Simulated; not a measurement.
Task: Successive ionisation energies (eV) of one element, from differences of total energies of ions in their ground configurations, starting at charge 22: 633.54, 663.02, 700.31, 731.04, 761.61, 898.35, 934.82, 1088.8, 1147.2, 1206.8, 1267.3, 1328.8, 1391.3, 1454.7, 1535.2, 1601.6, 1668.9, 1737.2, 1806.5, 1876.6, 1947.6, 2314.8. Method: scalar-relativistic Kohn-Sham, exchange-only LDA, spin-polarised, spherical densities, point nucleus; open shells are filled with parallel spins first (spin-orbit coupling, left out, can overturn this in heavy ions); computed with a radial shooting solver on a logarithmic mesh with Libxc functionals. Which element is it?

Result: Actinium (Z = 89). The first species listed is Ac22+ in [Kr] 4d10 4f14 5s2 5p5, the last Ac43+ in [Kr] 4d10.

Run times: 23 timed runs behind this needed 0.2 to 0.3 s of wall time each (median 0.23 s), on one thread (processor not recorded).
